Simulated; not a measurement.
`C[SiH2][SiH2]CF`. Charge 0, multiplicity 1.

Cartesian coordinates in Å:
```
C 1.0247 1.7880 -0.0784
Si 1.4712 -0.0349 -0.0832
Si -0.3644 -1.3305 0.5806
C -1.9346 -0.6564 -0.2593
F -1.7070 -0.4595 -1.6203
H 1.8791 2.3964 -0.3825
H 0.7124 2.1140 0.9162
H 0.2056 1.9778 -0.7758
H 1.8945 -0.4600 -1.4459
H 2.6091 -0.2983 0.8434
H -0.1826 -2.7664 0.2317
H -0.6013 -1.2371 2.0509
H -2.7837 -1.3390 -0.1544
H -2.2230 0.3060 0.1770
```

(1) List the harmonic frequencies (cm⁻¹, unscaled) at PBE0-D4/def2-TZVP. (Best estimate.)

(2) Is this a minimum?

(3) Give the ideal-gas thermochemistry at 298.15 K and 1 bar (rigid rotor, harmonic oscillator; point group C1, symmetry number 1).

(4) And at 400, 500, 600, 800 and 1000 K?

(5) Rotational constants (cm⁻¹)?

Results:

(1) The program gave: 33, 69, 100, 166, 176, 286, 375, 415, 489, 585, 618, 658, 687, 727, 783, 844, 885, 894, 926, 941, 1051, 1245, 1274, 1308, 1452, 1454, 1466, 2193, 2202, 2209, 2217, 3042, 3053, 3096, 3139, 3140.

(2) Yes, all 36 modes are real.

(3) Zero-point energy 264.4 kJ/mol; H(298) − E = 290.1 kJ/mol; entropy 389.7 J/(mol·K), of which translation 167.3, rotation 116.7, vibration 105.7; G(298) − E = 173.9 kJ/mol. Modes under 100 cm⁻¹ are hindered rotations or soft bends, so the harmonic entropy is rough.

(4) 
```json
{"T (K)": "400", "H − E (kJ/mol)": "305.5", "S (J/mol/K)": "433.8", "G − E (kJ/mol)": "131.9"}
{"T (K)": "500", "H − E (kJ/mol)": "323.2", "S (J/mol/K)": "473.2", "G − E (kJ/mol)": "86.6"}
{"T (K)": "600", "H − E (kJ/mol)": "343.0", "S (J/mol/K)": "509.2", "G − E (kJ/mol)": "37.4"}
{"T (K)": "800", "H − E (kJ/mol)": "387.5", "S (J/mol/K)": "573.1", "G − E (kJ/mol)": "-71.0"}
{"T (K)": "1000", "H − E (kJ/mol)": "437.1", "S (J/mol/K)": "628.4", "G − E (kJ/mol)": "-191.3"}
```

(5) 0.1248, 0.06021, 0.04805.

Wall-clock times of runs on this molecule (14 atoms): PBE0-D4/def2-TZVP relaxation, 58 s; PBE0-D4/def2-TZVP vibrational analysis, 4 min. They ran on 4 threads of Arm Neoverse V1. The hosts were shared with other jobs. The program was a development build.
